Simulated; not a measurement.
Reaction (formal exchange of groups at a C–S bond): `[SiH3][CH](S)[GaH2]` + SiH₄ → `[SiH3][CH]([SiH3])[GaH2]` + H₂S

Computed with an electronic-structure code on PBE0-D4/def2-TZVP structures; ΔE is electronic, products minus reactants. CCSD(T)/CBS is the MP2 limit (def2-TZVPP, def2-QZVPP) plus CCSD(T) − MP2 in def2-TZVPP, frozen cores. This one scheme is used for every species. Functionals use def2-TZVPP. B3LYP here is the variant with VWN-RPA as its local correlation; programs differ in this. For Ga outer-core shells are correlated without core-valence functions, which leaves a few kJ/mol of doubt a bond. Scalar relativity is left out up to krypton. Each species was taken in one conformer, which may not be the lowest. Close contacts that the SMILES don't draw, and that count in the energies: Ga···S 2.58 Å in `[SiH3][CH](S)[GaH2]`.

`[SiH3][CH](S)[GaH2]`:

Z-matrix (Å, degrees):
```
Si
C 1 1.862
H 1 1.487 2 108.2
H 1 1.490 2 112.6 3 120.4
H 1 1.487 2 109.3 3 -119.1
S 2 1.841 1 110.9 3 171.8
Ga 2 1.988 1 117.3 3 76.9
H 2 1.089 1 111.9 3 -65.2
H 6 1.345 2 98.2 1 162.8
H 7 1.561 2 117.3 1 19.7
H 7 1.565 2 116.3 1 -163.5
```

SiH₄:

```xyz
5

Si    0.000    0.000    0.000
H     1.449   -0.084   -0.311
H    -0.707   -1.147   -0.624
H    -0.549    1.271   -0.536
H    -0.194   -0.041    1.471
```

`[SiH3][CH]([SiH3])[GaH2]`:

Cartesian coordinates in Å:
```
Si -1.129 0.314 -1.238
C 0.104 -0.528 -0.114
Si 1.665 0.484 0.029
Ga -0.734 -0.840 1.645
H -0.717 0.216 -2.664
H -2.485 -0.297 -1.114
H -1.248 1.751 -0.871
H 0.357 -1.505 -0.540
H 2.232 0.816 -1.308
H 1.378 1.758 0.742
H 2.707 -0.251 0.799
H -0.862 -2.310 2.175
H -1.269 0.390 2.457
```

H₂S:

Z-matrix (Å, degrees):
```
S
H 1 1.341
H 1 1.341 2 92.3
```

```
     level  ΔE (kJ/mol)
  B3LYP-D4        -57.7
r2SCAN0-D4        -59.6
```

Task: What does CCSD(T)/CBS give? (Estimate.)

Result: Computed: -59.3 kJ/mol. The listed levels differ from it by 1.6, -0.3 kJ/mol.

Largest T1 diagnostic among the species: 0.013.

From r2SCAN to r2SCAN0 (25 % exact exchange), in def2-TZVPP and without D4, ΔE moves by −4.8 kJ/mol. In def2-TZVPP, CCSD(T) changes the Hartree–Fock value by +9.9 kJ/mol (the triples alone add +3.8 kJ/mol) and MP2 changes it by +10.5 kJ/mol.

CCSD(T)/CBS has its own doubt, a few kJ/mol and more with outer-core shells, so smaller differences from it don't rank the levels.

Wall times of runs on species here (3 to 13 atoms): PBE0-D4/def2-TZVPP single point (4 runs), 0.25 to 5.5 s each on 2 to 4 threads; B3LYP-D4/def2-TZVPP single point (4 runs), 0.25 to 9 s each on 2 to 4 threads; CCSD(T)/def2-QZVPP single point (2 runs), 8 to 12 s each on 2 threads; PBE0-D4/def2-TZVP relaxation (4 runs), 0.6 s to 2.4 min each on 2 to 4 threads; MP2/def2-QZVPP single point (2 runs), 17 to 39 s each on 4 threads; PBE0-D4/def2-TZVP vibrational analysis (4 runs), 2.9 s to 3.9 min each on 2 to 4 threads. They ran on Arm Neoverse V2 or Intel Xeon 6975P-C (where recorded). Some hosts were shared with other jobs. The program was a development build.
